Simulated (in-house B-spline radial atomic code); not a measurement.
Ionisation energies along the 48-electron series, configuration 1s2 2s2 2p6 3s2 3p6 3d10 4s2 4p6 4d10 4f5/2(2), as differences of self-consistent energies. Dirac energy differences include first-order Breit, QED and recoil terms. NIST's values go from ground level to ground level; the uncertainty of those that are theory runs from under 0.1 % in few-electron ions to several per cent in heavy many-electron ones. Computed with a B-spline radial code for spherical atoms: Dirac-Hartree-Fock, jj configuration that fills j = l - 1/2 first, finite nuclei.

For ions that NIST doesn't list, the configuration is carried over from the isoelectronic series.

A number in brackets counts the electrons of a j subshell.

```tsv
ion	configuration after	ionisation energy (eV)	IE/(q+1)² (eV)	-ε less Coulomb ΔSCF (eV)	Breit and QED recoil part (eV)	tabulated value (eV)	tabulated kind	computed minus tabulated (eV)
Am47+	[Kr] 4d10 4f5/2(1)	2411.6	1.0467	2.4106	-0.67794	2410	tabulated theory	2
Cm48+	[Kr] 4d10 4f5/2(1)	2506.0	1.0437	2.4186	-0.73337	2490	tabulated theory	16
Bk49+	[Kr] 4d10 4f5/2(1)	2602.2	1.0409	2.4262	-0.79128	2580	tabulated theory	22
Cf50+	[Kr] 4d10 4f5/2(1)	2700.2	1.0381	2.4336	-0.85169	2670	tabulated theory	30
Es51+	[Kr] 4d10 4f5/2(1)	?	?	?	?	?	tabulated theory	?
Fm52+	[Kr] 4d10 4f5/2(1)	?	?	?	?	?	tabulated theory	?
Md53+	[Kr] 4d10 4f5/2(1)	3004.5	1.0303	2.4538	-1.0482	2950	tabulated theory	54
No54+	[Kr] 4d10 4f5/2(1)	3109.4	1.0279	2.46	-1.1189	3050	tabulated theory	59
Lr55+	[Kr] 4d10 4f5/2(1)	?	?	?	?	?	tabulated theory	?
Rf56+	[Kr] 4d10 4f5/2(1)	3324.4	1.0232	2.4717	-1.2687	-	-	-
```

Question: Fill in the row of Es51+.

Answer: ionisation energy (eV): 2799.9; IE/(q+1)² (eV): 1.0355; -ε less Coulomb ΔSCF (eV): 2.4406; Breit and QED recoil part (eV): -0.9146; tabulated value (eV): 2760; computed minus tabulated (eV): 40.

Question: Fill in the row of Fm52+.

Answer: ionisation energy (eV): 2901.3; IE/(q+1)² (eV): 1.0329; -ε less Coulomb ΔSCF (eV): 2.4473; Breit and QED recoil part (eV): -0.98009; tabulated value (eV): 2850; computed minus tabulated (eV): 51.

Question: Fill in the row of Lr55+.

Answer: ionisation energy (eV): 3216.0; IE/(q+1)² (eV): 1.0255; -ε less Coulomb ΔSCF (eV): 2.466; Breit and QED recoil part (eV): -1.1925; tabulated value (eV): 3150; computed minus tabulated (eV): 66.

Time and hardware: 20 timed runs behind this took 0.42 to 0.91 s of wall time each (median 0.65 s), on one thread (processor not recorded).
